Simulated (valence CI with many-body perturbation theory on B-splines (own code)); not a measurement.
# Basis-set convergence for At⁶³⁺

Computed by valence CI with perturbative core correlation (CI+MBPT): four valence electrons over a frozen Dirac-Fock core [Ar], radial functions for each j: 7 s, 7 p, 8 d, 6 f, 4 g, 1 h, with the one-electron correlation potential Σ1, the two-electron term Σ2, the three-electron term Σ3, Breit, model QED; selected CI, second order for the rest, scaled by the run's own slope (own B-spline code, finite nucleus).

No measured spectrum was set against this ion. As an estimate, large intervals hold to a few tenths of a per cent, small ones and those within an open d or f shell to about a per cent. The list stops below the first excitations out of the core. Only levels of the ground parity were solved; by the run's estimate the other parity begins above the list, which can be wrong where configurations are misplaced.

The reference run has the lowest level (3d3/2^4) J=0 and an ionisation energy of 7068.83 eV. Its largest variational space holds 16529 state functions.

Levels are named by their leading jj configuration (3d3/2^4 stands for four electrons in 3d with j = 3/2), which in mixed levels can hold well under half, so a name can repeat and another be missing. Letters in brackets count levels of one name in rising energy.

Changed runs:
A. basis 6 s, 6 p, 5 d, 5 f, 1 g
B. basis 5 s, 5 p, 4 d, 4 f

Excitation energies of the reference run in cm⁻¹, and shifts in cm⁻¹:

```
                    Level  Reference      A      B
      (3d3/2^3 3d5/2) J=1    1047160   -246   -416
      (3d3/2^3 3d5/2) J=4    1155180    +31   +324
      (3d3/2^3 3d5/2) J=2    1199250    -29   +441
      (3d3/2^3 3d5/2) J=3    1228510   +2.3   +518
    (3d3/2^2 3d5/2^2) J=2    2172980   -298   -299
    (3d3/2^2 3d5/2^2) J=0    2177350   -303   -564
(3d3/2^2 3d5/2^2) J=4 [a]    2200170   -210   -143
(3d3/2^2 3d5/2^2) J=3 [a]    2222860   -258   -122
    (3d3/2^2 3d5/2^2) J=5    2248600    -84   +265
    (3d3/2^2 3d5/2^2) J=6    2272120    +36   +572
    (3d3/2^2 3d5/2^2) J=1    2313220   -111   +397
(3d3/2^2 3d5/2^2) J=3 [b]    2330500    -21   +646
   Ionisation energy (eV)    7068.83  -0.08  -0.13
```

Timing: 3 timed runs behind this took 17 to 26 s of wall time each, on one thread of Arm Neoverse V1. The hosts were shared with other jobs.
